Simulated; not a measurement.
Program: an electronic-structure code. Geometries: PBE0-D4/def2-TZVP. ΔE: electronic, gas phase. CCSD(T)/CBS is the MP2 limit (def2-TZVPP, def2-QZVPP) plus CCSD(T) − MP2 in def2-TZVPP, frozen cores. This one scheme is used for every species. DFT in def2-TZVPP. For Br outer-core shells are correlated without core-valence functions, which leaves a few kJ/mol of doubt a bond. Scalar relativity is left out up to krypton. One conformer a species, not always the lowest.

`N[SiH](F)Br` + `CC` → `CC[SiH](F)Br` + NH₃  (formal exchange of groups at the Si–N bond)

(1) Is it downhill or uphill in electronic energy at CCSD(T)/CBS, and by how much? (Best estimate.)

(2) What do these levels give: PBE0-D4, MP2/def2-TZVPP, CCSD(T)/def2-TZVPP, HF/def2-QZVPP, MP2/def2-QZVPP, SCS-MP2/def2-QZVPP? (An estimate is asked.)

Largest T1 diagnostic among the species: 0.009.

## Answers

(1) The program gave: Uphill: ΔE = +66.1 kJ/mol.

(2) Computed: PBE0-D4 64.0, MP2/def2-TZVPP 67.4, CCSD(T)/def2-TZVPP 66.1, HF/def2-QZVPP 82.7, MP2/def2-QZVPP 67.6, SCS-MP2/def2-QZVPP 69.8 kJ/mol.

The D4 term adds −4.3 kJ/mol with B3LYP and −2.7 kJ/mol with PBE0; it sums over pairs of atoms, weighted by their polarisabilities, and B3LYP, whose exchange is more repulsive, gets the larger term. In def2-TZVPP, CCSD(T) changes the Hartree–Fock value by −16.0 kJ/mol (the triples alone add −2.3 kJ/mol) and MP2 changes it by −14.7 kJ/mol. From PBE to PBE0 (25 % exact exchange), in def2-TZVPP and without D4, ΔE moves by +3.1 kJ/mol.

B3LYP here is the variant with VWN-RPA as its local correlation; programs differ in this.

Wall times of runs on species here (4 to 11 atoms): PBE0-D4/def2-TZVPP single point (4 runs), 0.46 to 6.5 s each; PBE0-D4/def2-TZVP vibrational analysis (3 runs), 7.5 s to 1.9 min each. They ran on 2 threads of AMD EPYC 7R13 (where recorded). Some hosts were shared, and the program was a development build.
